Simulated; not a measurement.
Polarisability of the seaborgium ion Sg2+, [Rn] 5f14 6d3 7s1, at imaginary frequency. Method: scalar-relativistic Kohn-Sham, exchange-only LDA, spin-polarised, spherical densities, finite nucleus; open shells are filled with parallel spins first (spin-orbit coupling, left out, can overturn this in heavy ions); Fermi nuclear charge, rms radius 5.97 fm (estimated from 0.836 A^(1/3) + 0.57 fm); computed with a radial shooting solver on a logarithmic mesh with Libxc functionals. Response by self-consistent Sternheimer equations with the Hartree and adiabatic exchange-only LDA kernel, the relativistic mass of each level held fixed and spin-orbit coupling left out.

w (hartree),alpha1(iw) (bohr^3)
0.00266,22.25
0.0143,22.22
0.0360,22.06
0.0697,21.55
0.118,20.39
0.186,18.32
0.280,15.40
0.413,12.09
0.605,8.941
0.892,6.272
1.35,4.148
2.12,2.518
3.59,1.328
6.94,0.5385
17.5,0.1243

Static values: alpha1 = 22.25 bohr^3 (3.298 angstrom^3; uncoupled 36.91). C6 = 189.0, triple-dipole C9 = 2797 atomic units. One-pole (London) frequency 4 C6 / (3 alpha1^2) = 0.509 hartree, against 0.748 for minus the highest occupied eigenvalue.

Time and hardware: the run behind this took 4.7 s on one thread (processor not recorded).
